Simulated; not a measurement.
Q: The mean radii <r> (bohr) of the occupied orbitals of an atom or ion are listed with their occupations. All-electron calculation, Dirac Kohn-Sham, PW91, spin-unpolarised, spherical densities, finite nucleus; Fermi nuclear charge, rms radius of each element as measured or else 0.836 A^(1/3) + 0.57 fm. Program: a radial shooting solver on a logarithmic mesh with Libxc functionals.

orbital  occ.      <r>
1s1/2       2  0.01106
2s1/2       2  0.04547
2p1/2       2  0.03592
2p3/2       4  0.04809
3s1/2       2   0.1195
3p1/2       2   0.1111
3p3/2       4   0.1328
3d3/2       4   0.1136
3d5/2       6   0.1197
4s1/2       2   0.2570
4p1/2       2   0.2531
4p3/2       4   0.2937
4d3/2       4   0.2861
4d5/2       6   0.2974
4f5/2       6   0.2781
4f7/2       8   0.2834
5s1/2       2   0.5162
5p1/2       2   0.5284
5p3/2       4   0.6119
5d3/2       4   0.6598
5d5/2       6   0.6871
6s1/2       2    1.114
6p1/2       2    1.220
6p3/2       4    1.485
5f5/2       6   0.8880
5f7/2       8   0.9145
7s1/2       2    2.918
6d3/2       2    2.215

Name the element and its charge. Open shells, if any, fill j = l - 1/2 first.

A: Z = 105, dubnium, charge +1: Db+ in [Rn] 5f14 6d2 7s2. The 1s radius gives Z: for a bare nucleus <r> = (2 gamma + 1)/(2Z) with gamma = sqrt(1 - (Z/c)^2), 0.01088 bohr for Z = 105, and screening makes it slightly larger (0.01106 here). The occupations add up to 104, and the charge is Z minus that.

Cost: the calculation behind this needed 0.29 s of wall time on one thread (processor not recorded).
